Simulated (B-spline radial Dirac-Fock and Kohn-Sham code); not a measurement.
Form factor and incoherent scattering function of Cr¹¹⁺

System: the Cr¹¹⁺ ion in the configuration 1s2 2s2 2p6 3s2 3p1.

Model: Dirac-Fock densities. Program: a radial B-spline solver. f₀ is the Fourier transform of the spherical electron density, S the Waller-Hartree incoherent function, and s = sin θ/λ.

| s (Å⁻¹) | f₀ | S |
| --- | --- | --- |
| 0 | 13.000 | 0.000 |
| 0.06 | 12.927 | 0.107 |
| 0.07 | 12.901 | 0.145 |
| 0.09 | 12.837 | 0.237 |
| 0.11 | 12.759 | 0.350 |
| 0.13 | 12.666 | 0.481 |
| 0.16 | 12.502 | 0.707 |
| 0.2 | 12.241 | 1.055 |
| 0.24 | 11.940 | 1.438 |
| 0.3 | 11.430 | 2.040 |
| 0.37 | 10.784 | 2.730 |
| 0.45 | 10.028 | 3.446 |
| 0.56 | 9.044 | 4.274 |
| 0.69 | 8.036 | 5.080 |
| 0.84 | 7.089 | 5.901 |
| 1.04 | 6.069 | 6.914 |
| 1.28 | 5.018 | 8.002 |
| 1.58 | 3.872 | 9.118 |
| 1.94 | 2.814 | 10.094 |
| 2.39 | 1.994 | 10.868 |
| 2.94 | 1.502 | 11.426 |
| 3.62 | 1.230 | 11.868 |
| 4.46 | 1.032 | 12.252 |

f₀ starts at the number of electrons, 13, and has fallen to half at s ≈ 0.96 Å⁻¹. The sum of ⟨r²⟩ over the electrons is 2.762 bohr².

Values without a named source are computed, but for edge energies of neutral atoms, which are taken from tables.
